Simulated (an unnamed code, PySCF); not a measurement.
Reaction R1 + R2 → P1, each structure at its B3LYP-D3(BJ)/def2-TZVP stationary point, reached from a drawn start (curvature not checked).
R1: MoO3 (SMILES [O]=[Mo](=[O])=[O]), charge 0, multiplicity 1.
R2: ClNa (SMILES [Na][Cl]), charge 0, multiplicity 1.
P1, ClMoNaO3 (SMILES [Na+].[O]=[Mo](=[O])([O-])[Cl]) (charge 0, multiplicity 1):
```xyz
6

Mo     0.000    -0.477     0.095
O      1.353     0.629     0.051
O     -1.353     0.629     0.051
O      0.000    -1.361     1.547
Cl     0.000    -1.861    -1.744
Na     0.000     2.440     0.000
```

P less R. No zero-point or thermal terms; no spin–orbit coupling. One arrangement of each flexible species, with no search for the lowest. No counterpoise correction.

Cores are frozen in the correlated methods.

Codes used: unnamed code; PySCF for the D3/D4 terms. Each number belongs to the level named beside it. Elements past Kr take the def2 small-core potentials, without spin–orbit coupling.

```json
[
 {"level": "BLYP/def2-TZVPPD", "reaction energy (eV)": "-3.390"},
 {"level": "BLYP-D3(BJ)/def2-TZVPPD", "reaction energy (eV)": "-3.615"},
 {"level": "revPBE-D4/def2-TZVPPD", "reaction energy (eV)": "-3.533"},
 {"level": "B3LYP-D3(BJ)/def2-TZVPPD", "reaction energy (eV)": "-3.792"},
 {"level": "PBE0-D4/def2-TZVPPD", "reaction energy (eV)": "-3.829"},
 {"level": "B2PLYP-D3(BJ)/def2-TZVPPD", "reaction energy (eV)": "-3.618"},
 {"level": "MP2/def2-SVPD", "reaction energy (eV)": "-3.345"},
 {"level": "SCS-MP2/def2-QZVPPD", "reaction energy (eV)": "-3.439"},
 {"level": "CCSD(T)/def2-TZVPPD", "reaction energy (eV)": "___"}
]
```

Problem. Complete the blanks.

Solution. 
- CCSD(T)/def2-TZVPPD, reaction energy (eV): -3.633
